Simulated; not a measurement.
Bond length: PBE against B3LYP (VWN5) for 7 species with Ga–H bonds (Å; each level at its own relaxed geometries; where no basis is named, def2-TZVP; DFT functionals carry a dispersion term only where D3 is named).

| species | quantity | PBE | B3LYP (VWN5) | PBE − B3LYP (VWN5) |
|---|---|---|---|---|
| Ga2H4O2 (SMILES [OH][GaH][O][GaH2]), singlet | mean Ga–H bond | 1.567 | 1.560 | +0.007 |
| Ga2(mu-F)2H2F2 (F bridges, terminal H), singlet | mean Ga–H bond | 1.542 | 1.534 | +0.008 |
| C2H6GaN (SMILES [H]/N=[CH]\[GaH][CH3]), singlet | mean Ga–H bond | 1.591 | 1.582 | +0.009 |
| Ga2H2O, [Ga][O][GaH2] (C2v), singlet | mean Ga–H bond | 1.574 | 1.567 | +0.007 |
| C2H8GaN (SMILES C[NH][GaH][CH3]), singlet | mean Ga–H bond | 1.575 | 1.569 | +0.006 |
| C3H10Ga2 (SMILES CC[CH]([GaH2])[GaH2]), singlet | mean Ga–H bond | 1.582 | 1.576 | +0.006 |
| CH4GaN (SMILES [H]/N=[CH]/[GaH2]), singlet | mean Ga–H bond | 1.578 | 1.571 | +0.007 |

Over these rows PBE lies above B3LYP (VWN5) in 7 and below it in 0. Mean signed difference +0.007 Å (median +0.007), mean absolute 0.007 Å. Range: +0.006 (C2H8GaN (SMILES C[NH][GaH][CH3]), singlet) to +0.009 (C2H6GaN (SMILES [H]/N=[CH]\[GaH][CH3]), singlet); nearest: C2H8GaN (SMILES C[NH][GaH][CH3]), singlet; C3H10Ga2 (SMILES CC[CH]([GaH2])[GaH2]), singlet.

B3LYP (VWN5) is itself an approximate functional, so these are differences between two approximations. How the rows were picked: each rests on the lowest structure that B3LYP (VWN5) found for a species, here main-group singlets alone whose bonds of this kind lie within 0.06 Å of each other, and only if it has the bonds drawn (isomer and cluster sets apart). 7 such values of this class stand on points that pass the checks (modes over 15 cm⁻¹, clear bonding, no singlet with degenerate open orbitals and, where defined, T1 under 0.022 for singlets or 0.03 for open shells and <S²> within 0.1 of the pure value); species with a large T1 in CCSD(T) are not taken. For 7 of them PBE reaches like points (same bonds, angles within 12°, torsions within 30°, angle sums at three-coordinate atoms within 8°) that pass too. All of them are shown. Differences are taken before rounding.

C2H6GaN (SMILES [H]/N=[CH]\[GaH][CH3]), singlet, C3H10Ga2 (SMILES CC[CH]([GaH2])[GaH2]), singlet, CH4GaN (SMILES [H]/N=[CH]/[GaH2]), singlet: The multiplicity was held at 1; other spin states were not compared, and one may lie lower.
